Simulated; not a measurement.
Polarisability of neutral platinum, [Xe] 4f14 5d9 6s1, at imaginary frequency. All-electron calculation, non-relativistic Kohn-Sham, LDA (Slater exchange, Perdew-Wang correlation), spin-polarised, spherical densities, point nucleus; open shells are filled with parallel spins first (spin-orbit coupling, left out, can overturn this in heavy ions); relativity is left out, which matters for an element this heavy. Program: a radial shooting solver on a logarithmic mesh with Libxc functionals. Response by self-consistent Sternheimer equations with the Hartree and adiabatic LDA kernel.

w (hartree)  alpha1(iw) (bohr^3)
0.00266                    56.32
0.0143                     55.90
0.0360                     53.73
0.0697                     48.02
0.118                      38.84
0.186                      28.98
0.280                      20.80
0.413                      14.72
0.605                      10.27
0.892                      6.923
1.35                       4.366
2.12                       2.458
3.59                       1.162
6.94                      0.4279
17.5                      0.1040

Static values: alpha1 = 56.33 bohr^3 (8.348 angstrom^3; uncoupled 94.44). C6 = 518.8, triple-dipole C9 = 19140 atomic units. One-pole (London) frequency 4 C6 / (3 alpha1^2) = 0.218 hartree, against 0.173 for minus the highest occupied eigenvalue. The dipole shielding factor is 1.000, as the force sum rule N/Z = 1.000 demands. Recommended static value: 48 bohr^3 (Schwerdtfeger and Nagle, 2023 table).

The run behind this took 2.8 s of wall time on one thread (processor not recorded).
